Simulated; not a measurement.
The numbers below are computed, except where a source is named.
Task: Coherent X-ray form factor from a spherical all-electron density. Level of theory: Dirac Kohn-Sham, LB94 model potential, spin-unpolarised, spherical densities, finite nucleus; Fermi nuclear charge, rms radius of each element as measured or else 0.836 A^(1/3) + 0.57 fm (a radial shooting solver on a logarithmic mesh with Libxc functionals).

| sin(theta)/lambda (1/angstrom) | f0 (electrons) |
|---|---|
| 0.05 | 50.949 |
| 0.1 | 50.795 |
| 0.15 | 50.541 |
| 0.2 | 50.188 |
| 0.25 | 49.740 |
| 0.3 | 49.201 |
| 0.4 | 47.867 |
| 0.5 | 46.233 |
| 0.6 | 44.352 |
| 0.8 | 40.083 |
| 1 | 35.535 |
| 1.25 | 30.080 |
| 1.5 | 25.382 |
| 2 | 18.907 |

The species is in the configuration that NIST lists as its ground one. Which atom or ion scatters so?

Result: The curium ion Cm45+, [Kr] 4d10 4f5. Extrapolating in s^2 from the first two rows gives f0(0) = 51.0, near the electron count 51; among species with that count, the fall with angle is slower the higher Z, and the table is that of Z = 96; from so few rows the species is fixed only to a neighbour or two.

The calculation behind this took 0.15 s of wall time on one thread (processor not recorded).
